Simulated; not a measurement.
Reactions of Br₂Cl₂Si, SMILES `Cl[Si](Cl)(Br)Br`.

Gas-phase electronic energies from the program, PBE0-D4/def2-TZVP geometries. CBS: MP2 limit from def2 TZ/QZ plus the TZ coupled-cluster correction, frozen cores. This one scheme is used for every species, atoms too. For atomizations the MP2-based limit and the directly extrapolated one differ by several kJ/mol either way, and by 10 to 25 for some Ge, Se and Sn compounds, so smaller differences from it don't rank the levels. Functionals use def2-TZVPP. B3LYP here is the variant with VWN-RPA as its local correlation; programs differ in this. Open shells (•) are unrestricted, without spin–orbit coupling. Spin–orbit coupling would lower the free atoms: a little for Cl, Si; clearly for Br. Bonds to Br, Ge, Zn are less sure, by a few kJ/mol each and by 10 to 20 or more in all where they break to atoms, as the def2 sets lack core-valence functions. Scalar relativity is left out up to krypton. One conformer a species, not always the lowest.

| reaction | CCSD/CBS(def2) (kJ/mol) | PBE-D4 (kJ/mol) | HF/CBS(def2) (kJ/mol) | B3LYP-D4 (kJ/mol) |
| --- | --- | --- | --- | --- |
| `Cl[Si](Cl)(Br)Br` + `[SiH3]C[SiH2]Cl` → `Cl[Si](Cl)(Cl)Br` + `[SiH3]C[SiH2]Br` | -3 | -2 | -5 | -2 |
| `Cl[Si](Cl)(Br)Br` + `[NH2][Ge][OH]` → `O[Si](Cl)(Br)Br` + `[NH2][Ge][Cl]` | -68 | -63 | -83 | -70 |
| `Cl[Si](Cl)(Br)Br` + HCl → `Cl[Si](Cl)(Cl)Br` + HBr | -4 | -4 | -10 | -6 |
| `Cl[Si](Cl)(Br)Br` + `[F][Zn][Br]` → `F[Si](Cl)(Br)Br` + `[Cl][Zn][Br]` | -115 | -100 | -136 | -110 |
| `Cl[Si](Cl)(Br)Br` + H₂O → `O[Si](Cl)(Br)Br` + HCl | -15 | -8 | -30 | -16 |
| `Cl[Si](Cl)(Br)Br` → 2 Br• + 2 Cl• + Si• | 1469 | 1526 | 1071 | 1448 |
| `Cl[Si](Cl)(Br)Br` + `Brc1cccc2ccccc12` → `Cl[Si](Br)(Br)Br` + `Clc1cccc2ccccc12` | 9 | 6 | 8 | 8 |
| `Cl[Si](Cl)(Br)Br` + HBr → `Cl[Si](Br)(Br)Br` + HCl | 3 | 4 | 9 | 6 |
| `Cl[Si](Cl)(Br)Br` + `COB(S)Br` → `Cl[Si](Br)(Br)Br` + `COB(S)Cl` | -5 | -7 | -7 | -7 |
| `Cl[Si](Cl)(Br)Br` + `OB(Br)Br` → `O[Si](Cl)(Br)Br` + `ClB(Br)Br` | 40 | 42 | 43 | 42 |

**Question.** Give the CCSD(T)/CBS values in the same order. (Estimate.)

**Answer.** The calculation gave: -3, -66, -3, -112, -13, 1511, 9, 3, -4, 40 kJ/mol.

Largest T1 diagnostic: 0.014, for `[NH2][Ge][OH]`.

Wall-clock times of runs on species here (2 to 18 atoms): PBE-D4/def2-TZVPP single point (20 runs), 0.25 to 21 s each on 2 to 4 threads, plus one NVIDIA H100 GPU for 2 of the runs; B3LYP-D4/def2-TZVPP single point (20 runs), 0.25 to 18 s each on 2 to 4 threads, plus one NVIDIA H100 GPU for 2 of the runs; PBE0-D4/def2-TZVP relaxation (20 runs), 0.65 to 79 s each on 2 to 4 threads, plus one NVIDIA H100 GPU for 4 of the runs; CCSD(T)/def2-TZVPP single point (18 runs), 0.25 s to 3.7 min each on 2 to 4 threads, plus one NVIDIA H100 GPU for 4 of the runs. They ran on various AMD EPYC and Arm Neoverse processors (where recorded). Some hosts and some GPUs were shared, and the program was a development build.
